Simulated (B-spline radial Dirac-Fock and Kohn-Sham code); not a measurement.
## Cross section and asymmetry of the 5f7/2 subshell of No⁶⁺

System: nobelium as No⁶⁺, configuration [Rn] 5f10. The computed 5f7/2 threshold is 98.29 eV; without correlation, outer thresholds are uncertain by 1 to 2 eV. With an open shell the threshold is an average over the terms of the final ion.

Method: a relativistic central-field model (Hartree-Slater potential of the initial state, Latter tail, multipole expansion of the photon field, Dirac-Fock thresholds). Computed with a radial B-spline solver. Interchannel coupling and autoionising resonances are not included, so magnitudes near threshold are approximate.

| kinetic energy (eV) | σ (Mb) | β |
| --- | --- | --- |
| 1.5 | 13.5 | 0.50 |
| 1.9 | 13.5 | 0.48 |
| 2.3 | 13.5 | 0.47 |
| 2.9 | 13.4 | 0.45 |
| 3.7 | 13.3 | 0.43 |
| 4.6 | 13.2 | 0.42 |
| 5.7 | 13.0 | 0.40 |
| 7.2 | 12.7 | 0.38 |
| 9.0 | 12.4 | 0.36 |
| 11.2 | 11.9 | 0.35 |
| 14.0 | 11.2 | 0.34 |
| 17.5 | 10.4 | 0.34 |
| 21.9 | 9.26 | 0.35 |
| 27.4 | 7.93 | 0.37 |
| 34.2 | 6.45 | 0.41 |
| 42.8 | 4.90 | 0.48 |
| 53.5 | 3.40 | 0.59 |
| 66.9 | 2.09 | 0.74 |
| 83.7 | 1.08 | 0.98 |
| 104.7 | 0.439 | 1.35 |
| 130.9 | 0.128 | 1.76 |
| 163.6 | 0.0494 | 0.05 |
| 204.6 | 0.0887 | -0.93 |
| 255.8 | 0.161 | -0.43 |
| 319.9 | 0.216 | -0.04 |
| 400.0 | 0.236 | 0.25 |

The cross section has a minimum of 0.049 Mb near 164 eV kinetic energy, a Cooper minimum, where a dipole matrix element changes sign; it needs a radial node in the bound orbital. It is largest at the lowest energy, 13.5 Mb. β ranges from -0.93 (at 204.6 eV) to 1.76.

Run: 12 s of CPU time on 1 thread of Intel(R) Xeon(R) Platinum 8375C CPU @ 2.90GHz (shared host), peak memory 0.45 GiB.
